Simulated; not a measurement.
Cr20+, configuration 1s1.5 2s2 2p0.5 (fractional occupations, a model configuration).

Calculated with a radial shooting solver on a logarithmic mesh with Libxc functionals: non-relativistic Kohn-Sham, revPBE, spin-polarised, spherical densities, point nucleus; open shells are filled with parallel spins first.

Energy parts (hartree):
| part | energy |
|---|---|
| total | -581.59191 |
| kinetic | 581.48453 |
| electron-nucleus | -1192.76462 |
| Hartree | 46.05217 |
| exchange-correlation | -16.36399 |

Orbitals (lengths in bohr, moments of r in powers of bohr; <r^-3> diverges for s and p1/2):
orbital,occ.,eigenvalue (hartree),<r^-3>,<1/r>,<r^2>
1s up,1,-263.1346,-,23.78,0.005355
1s down,0.5,-261.4893,-,23.74,0.005377
2s up,1,-58.87678,-,5.637,0.08147
2s down,1,-58.55880,-,5.614,0.08205
2p up,0.5,-57.16915,480.0,5.599,0.06076
2p down,0,-56.73479,471.8,5.565,0.06147

The highest occupied level is 2p up at -1555.7 eV. Virial ratio -V/T = 2.00018.

Run time: the calculation behind this needed 0.07 s of wall time on one thread (processor not recorded).
